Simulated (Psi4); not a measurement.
ClK (SMILES [Cl][K]), singlet, geometry from GFN2-xTB (such geometries of metal compounds can be far from the true shape), with bond 1-2 at 1.6 times its length.

The Psi4 input:
```
memory 2 GB

molecule {
0 1
  K     0.00000000    0.00000000   -2.76523572
  Cl    0.00000000    0.00000000    1.36112639
}

set basis sto-3g

energy('scf')
print_variables()
```

### Question
What does this run give for the nuclear repulsion energy, number of basis functions, total energy?

### Answer

| Quantity | Value |
|---|---|
| nuclear repulsion energy | 41.4225 Eh |
| number of basis functions | 22 |
| total energy | -1047.6379 Eh |
